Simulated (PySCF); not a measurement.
A calculated (PBEsol, PySCF 2.14, ANO-RCC-VTZP, scalar relativity by spin-free X2C-1e) atom or ion has these occupied shells.

```
shell  electrons  orbital energy (eV)  rms radius, mean of both spins (bohr)
 1s α          1            -103646.8                                 0.0163
 1s β          1            -103646.8                                 0.0163
 2s α          1             -19049.5                                 0.0661
 2s β          1             -19049.5                                 0.0661
 2p α          3             -16171.3                                 0.0617
 2p β          3             -16171.3                                 0.0617
 3s α          1              -4730.2                                  0.169
 3s β          1              -4730.2                                  0.169
 3p α          3              -3916.8                                  0.173
 3p β          3              -3916.8                                  0.173
 3d α          5              -3111.9                                  0.158
 3d β          5              -3111.9                                  0.158
 4s α          1              -1163.8                                  0.366
 4s β          1              -1163.8                                  0.366
 4p α          3              -895.72                                  0.392
 4p β          3              -895.72                                  0.392
 4d α          5              -595.24                                  0.412
 4d β          5              -595.24                                  0.412
 4f α          7              -276.95                                  0.420
 4f β          7              -276.94                                  0.420
 5s α          1              -246.57                                  0.777
 5s β          1              -246.56                                  0.777
 5p α          3              -165.90                                  0.873
 5p β          3              -165.89                                  0.873
 5d α          5              -74.545                                   1.06
 5d β          5              -74.519                                   1.06
 6s α          1              -40.433                                   1.77
 6s β          1              -40.375                                   1.77
 6p α          3              -22.367                                   2.21
 6p β          3              -22.221                                   2.21
 7s α          1               -8.010                                   4.51
```

Name the element and its charge.

Ra+ (radium, charge +1), in [Rn] 7s1, 2S determinant.
